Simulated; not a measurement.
The numbers below are computed, except where a source is named.
Species: the neon ion Ne4+. Configuration: [He] 2s2 2p2 (the NIST ground configuration). Level of theory: non-relativistic Kohn-Sham, PBE, spin-polarised, spherical densities, point nucleus; open shells are filled with parallel spins first (a radial shooting solver on a logarithmic mesh with Libxc functionals).

Normalised radial functions P(r) = r R(r), r in bohr:

r,2p down,3s up
0.009981,0.0036,0.0672
0.01397,0.0069,0.0903
0.0197,0.0133,0.1200
0.02779,0.0253,0.1554
0.0392,0.0477,0.1937
0.05485,0.0866,0.2272
0.07737,0.1549,0.2444
0.1091,0.2661,0.2237
0.154,0.4330,0.1406
0.2154,0.6495,-0.0149
0.3039,0.8953,-0.2292
0.4286,1.0901,-0.4126
0.6046,1.1296,-0.4137
0.8461,0.9433,-0.1233
1.193,0.5865,0.3877
1.684,0.2454,0.7688
2.375,0.0582,0.6932
3.323,0.0066,0.3301
4.687,0.0002,0.0720
6.612,0.0000,0.0057

2p down (empty): eigenvalue -104.97 eV, 0 radial nodes, <r> = 0.718 bohr, 90 % of the charge inside 1.18 bohr. 3s up (empty): eigenvalue -42.045 eV, 2 radial nodes at r = 0.210, 0.926 bohr, <r> = 2.06 bohr, 90 % of the charge inside 3.00 bohr.

The run behind this took 0.06 s on one thread (processor not recorded).
